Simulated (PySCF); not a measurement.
# Telling isomers of C3H9NO3Si2 apart by NMR

- GFN2-xTB structure
- shieldings: GIAO PBE0/pcSseg-1
- run in PySCF 2.14.0 with density-fitted response routines
- one computed conformer, no relativistic terms, no solvent, one averaged value for each set of equivalent atoms

Scale: TMS for 1H, 13C (reference shieldings calculated alike). Where no couplings were computed, multiplicities follow the n + 1 count of equivalent neighbours, and m marks all less simple cases (inequivalent or close neighbours, rings, F or P nearby). Acid and N–H amide carbonyl carbons lie up to 10 ppm further downfield in solution (hydrogen bonding). Shifts are as computed. Against solution values, carbons near 30 ppm lie about +3 ppm off and those near 130 ppm about +5 ppm. Of 1309 compounds with measured shifts, 239 miss one by over three times the rms of a fit or turn the order of signals round; such compounds aren't used in these exercises. OH and NH positions are gas-phase values without hydrogen bonding to other molecules.

(1) Tabulate the signals of `C/C(C=O)=N/[Si@H](O)O[SiH3]`, `NC(=O)[Si@@H]1C[C@H]1[SiH](O)O`, `C=CO[Si@](O)([SiH3])C(N)=O` and their relative energies.

(2) What is the quickest way to tell C/C(C=O)=N/[Si@H](O)O[SiH3] from C=CO[Si@](O)([SiH3])C(N)=O?

(3) What is the quickest way to tell C/C(C=O)=N/[Si@H](O)O[SiH3] from NC(=O)[Si@@H]1C[C@H]1[SiH](O)O?

(4) What is the quickest way to tell NC(=O)[Si@@H]1C[C@H]1[SiH](O)O from C=CO[Si@](O)([SiH3])C(N)=O?

Answers

(1) 
```json
{"SMILES": "C/C(C=O)=N/[Si@H](O)O[SiH3]", "carbon types": "1×C 1×CH 1×CH3", "δC": "188.8, 175.3, 30.5", "δH": "9.26 (s, 1H), 5.24 (s, 3H), 4.90 (s, 1H), 2.69 (s, 3H), 2.01 (br s, 1H)", "E rel. (kcal/mol)": "0.0"}
{"SMILES": "NC(=O)[Si@@H]1C[C@H]1[SiH](O)O", "carbon types": "1×C 1×CH 1×CH2", "δC": "181.5, 3.0, -3.3", "δH": "4.95 (br s, 2H), 4.62 (d, 1H), 3.14 (m, 1H), 1.86 (br s, 1H), 1.71 (br s, 1H), 0.69 (m, 1H), 0.25 (m, 1H), 0.22 (m, 1H)", "E rel. (kcal/mol)": "20.1"}
{"SMILES": "C=CO[Si@](O)([SiH3])C(N)=O", "carbon types": "1×C 1×CH 1×CH2", "δC": "185.2, 151.8, 101.3", "δH": "6.81 (m, 1H), 5.59 (br s, 2H), 4.93 (m, 1H), 4.64 (m, 1H), 3.35 (s, 3H), 2.11 (br s, 1H)", "E rel. (kcal/mol)": "27.9"}
```

Energies are electronic energies at PBE0/pcSseg-1 on these geometries, without zero-point or thermal terms, each for the one conformer computed, which needn't be the lowest.

(2) Both give the same number of carbon signals, but DEPT or the intensities differ. The first has a methyl carbon (CH3) at 30.5 ppm, the second a β carbon of an enol-ether or enamine type C=C (CH2) at 101.3 ppm. Their most deshielded carbons lie at 188.8 and 185.2 ppm. In the proton spectra the most deshielded non-exchanging signals are 9.26 (s, 1H) and 6.81 (m, 1H).

(3) Both give the same number of carbon signals, but DEPT or the intensities differ. The first has an aldehyde carbonyl carbon (CH) at 188.8 ppm, the second a three-membered-ring carbon (CH) at 3.0 ppm. Their most deshielded carbons lie at 188.8 and 181.5 ppm. In the proton spectra the most deshielded non-exchanging signals are 9.26 (s, 1H) and 4.62 (d, 1H).

(4) Both give the same number of carbon signals, with the same numbers of each carbon type, so the positions decide. The first has a three-membered-ring carbon (CH) at 3.0 ppm, the second an alkene carbon bearing oxygen (CH) at 151.8 ppm. Their most deshielded carbons lie at 181.5 and 185.2 ppm. In the proton spectra the most deshielded non-exchanging signals are 4.62 (d, 1H) and 6.81 (m, 1H).

Time and hardware: 3 timed runs behind this (PBE0/pcSseg-1 NMR shielding; inputs of 18 atoms) took 77 to 84 s of wall time each, on one thread of Arm Neoverse N1. The hosts were shared, so the times are rough.
